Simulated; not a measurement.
The gradient vanishes at this geometry of HfF3Cl.

```xyz
5

Hf    -0.0803     0.0000     0.0000
Cl     2.3175     0.0000     0.0000
F     -0.1125     1.9390     0.0000
F     -2.0121     0.0000     0.0000
F     -0.1125    -1.9390     0.0000
```
Charge 0, spin multiplicity 1.

Task: Is this stationary point a minimum or a saddle point for PBE/def2-TZVP with def2 ECPs, restricted? Give the evidence from the Hessian.

Result: Saddle of order 2, 168i, 45i cm⁻¹. Vibrational wavenumbers (cm⁻¹): 168i, 45i, 138, 170, 243, 343, 585, 593, 628. The lowest imaginary mode moves mainly F3, F5, F4. Stepping along it and relaxing lowers the energy by 50.9 kcal/mol: the bonds are kept, in a shape that is tetrahedral (that point against this one: Cl–Hf 2.35 against 2.40 Å; sorted bond angles differing by up to 70°), and the point group is then C3v (minimum). Spin–orbit coupling is left out, which matters for heavy atoms.
